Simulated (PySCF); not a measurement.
The aim was a calculation of trisilane (H8Si3), singlet, at a GFN2-xTB geometry with MP2/STO-3G (PySCF).

PySCF was given this input:
```python
from pyscf import gto, scf, mp

mol = gto.Mole()
mol.atom = '''
    Si    1.844347    0.778114   -0.032315
    Si    0.164165   -0.812706   -0.092287
    Si   -1.998435   -0.015297    0.118937
    H     3.199017    0.233124   -0.147584
    H     1.701845    1.753556   -1.117068
    H     1.816064    1.543718    1.217351
    H     0.413797   -1.824509    0.949779
    H     0.276432   -1.592490   -1.337797
    H    -2.320290    0.952466   -0.933897
    H    -2.193734    0.681556    1.393588
    H    -3.034216   -1.048978    0.054940
'''
mol.basis = 'sto-3g'
mol.charge = 0
mol.spin = 0
mol.verbose = 4
mol.build()

mf = scf.RHF(mol)
mf.max_cycles = 200
mf.conv_tol = 1e-2
mf.kernel()

pt = mp.MP2(mf)
pt.kernel()
print('E(MP2) = %.10f' % pt.e_tot)
```

What the program printed (banner, timings and long lists left out):

```
PySCF version 2.14.0

[INPUT] verbose = 4
[INPUT] num. atoms = 11
[INPUT] num. electrons = 50
[INPUT] charge = 0
[INPUT] spin (= nelec alpha-beta = 2S) = 0
[INPUT] symmetry False subgroup None
[INPUT] Mole.unit = angstrom
[INPUT] Symbol           X                Y                Z      unit          X                Y                Z       unit  Magmom
[INPUT]  1 Si     1.844347000000   0.778114000000  -0.032315000000 AA    3.485310708663   1.470422353690  -0.061066499715 Bohr   0.0
[INPUT]  2 Si     0.164165000000  -0.812706000000  -0.092287000000 AA    0.310226889239  -1.535791759791  -0.174397154858 Bohr   0.0
[INPUT]  3 Si    -1.998435000000  -0.015297000000   0.118937000000 AA   -3.776494827745  -0.028907140527   0.224758356077 Bohr   0.0
[INPUT]  4 H      3.199017000000   0.233124000000  -0.147584000000 AA    6.045265997828   0.440540513063  -0.278893340368 Bohr   0.0
[INPUT]  5 H      1.701845000000   1.753556000000  -1.117068000000 AA    3.216020956460   3.313740584088  -2.110952582516 Bohr   0.0
[INPUT]  6 H      1.816064000000   1.543718000000   1.217351000000 AA    3.431863584682   2.917204233561   2.300459987465 Bohr   0.0
[INPUT]  7 H      0.413797000000  -1.824509000000   0.949779000000 AA    0.781963001167  -3.447822321804   1.794822188863 Bohr   0.0
[INPUT]  8 H      0.276432000000  -1.592490000000  -1.337797000000 AA    0.522380772066  -3.009369956109  -2.528069940265 Bohr   0.0
[INPUT]  9 H     -2.320290000000   0.952466000000  -0.933897000000 AA   -4.384712629567   1.799899882960  -1.764809558553 Bohr   0.0
[INPUT] 10 H     -2.193734000000   0.681556000000   1.393588000000 AA   -4.145556450147   1.287954178554   2.633499650480 Bohr   0.0
[INPUT] 11 H     -3.034216000000  -1.048978000000   0.054940000000 AA   -5.733837242773  -1.982281130694   0.103821553284 Bohr   0.0

nuclear repulsion = 193.835725244928
number of shells = 23
number of NR pGTOs = 105
number of NR cGTOs = 35
basis = sto-3g
ecp = {}

******** <class 'pyscf.scf.hf.RHF'> ********
method = RHF
initial guess = minao
damping factor = 0
level_shift factor = 0
DIIS = <class 'pyscf.scf.diis.CDIIS'>
diis_start_cycle = 1
diis_space = 8
diis_damp = 0
SCF conv_tol = 0.01
SCF conv_tol_grad = None
SCF max_cycles = 50
direct_scf = True
direct_scf_tol = 1e-13
<class 'pyscf.scf.hf.RHF'> does not have attributes  max_cycles
Set gradient conv threshold to 0.1
Initial guess from minao.
init E= -860.512329778434
  HOMO = -0.285756149041888  LUMO = 0.210937601505111  gap/eV = 13.51573
cycle= 1 E= -861.478090695885  delta_E= -0.966  |g|= 0.132  |ddm|= 3.23
  HOMO = -0.312770247934809  LUMO = 0.349898570708209  gap/eV = 18.03214
cycle= 2 E= -861.48784191078  delta_E= -0.00975  |g|= 0.0313  |ddm|= 0.289
  HOMO = -0.312190690222441  LUMO = 0.356088700672222  gap/eV = 18.18481
Extra cycle  E= -861.488399396868  delta_E= -0.000557  |g|= 0.00769  |ddm|= 0.068
converged SCF energy = -861.488399396868

******** <class 'pyscf.mp.mp2.RMP2'> ********
nocc = 25, nmo = 35
E(RMP2) = -861.617203644116  E_corr = -0.12880424724841
E(SCS-RMP2) = -861.635795478973  E_corr = -0.147396082105147
E_corr(same-spin) = -0.00827193991493597
E_corr(oppo-spin) = -0.120532307333474
E(MP2) = -861.6172036441
```

### Question
Find the mistake and give the fix.

### Answer
mf.max_cycles is no attribute (max_cycle is), and conv_tol is loose. The run ends without an error, but with the wrong result: -861.61720 Eh against -861.61710 Eh for the correct input (-0.067 kcal/mol). Signs: MP2 correlation energy -0.1288 Eh in place of -0.1287 Eh. Mend: drop both lines.
```diff
 mf = scf.RHF(mol)
-mf.max_cycles = 200
-mf.conv_tol = 1e-2
 mf.kernel()
```
